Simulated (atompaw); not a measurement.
## Pseudopotential generation for carbon (C): PAW (atompaw), PBE, scalar-relativistic.

atompaw 4.2.0.5 input, output lines left out:

```
C 6
GGA-PBE scalarrelativistic loggrid 1500 logderivrange -3 5 201
2 2 0 0 0 0
2 1 2
0 0 0
c
v
v
2
3.00 2.80 2.85 1.50
y
0.7
n
y
0.45
n
y
-0.05
y
2.2
n
custom polynom2 7 10 vanderbiltortho besselshape
3 0.5 ultrasoft
3.00
1.25
3.00
3.00
3.00
3.00
```

All-electron outer shells of the reference configuration (PBE, scalar-relativistic, ld1.x):

```json
{"shell": "1s", "level (eV)": "-273.38", "outermost node (bohr)": "–", "outermost maximum (bohr)": "0.17"}
{"shell": "2s", "level (eV)": "-13.75", "outermost node (bohr)": "0.38", "outermost maximum (bohr)": "1.22"}
{"shell": "2p", "level (eV)": "-5.29", "outermost node (bohr)": "–", "outermost maximum (bohr)": "1.20"}
```

**Question.** Estimate the cutoffs (Ry, on a coarse ladder) from which the occupation-weighted sum of valence levels, in a spherical-Bessel basis at the reference potential, stays within 10 and 1 mRy of its value at 400 Ry.

**Answer.** 10 Ry and 25 Ry.

**Question.** What does a ghost test show?

**Answer.** No extra level below or beside the all-electron valence levels (s, p, d, f tested).

**Question.** Is the overlap operator S = 1 + Σ q|β⟩⟨β| positive definite (Bessel basis up to 400 Ry)?

**Answer.** Yes: its lowest eigenvalue is 0.75 (s channel).

Run time: the atompaw run behind this took 1.7 s (wall time) on one thread (processor not recorded).
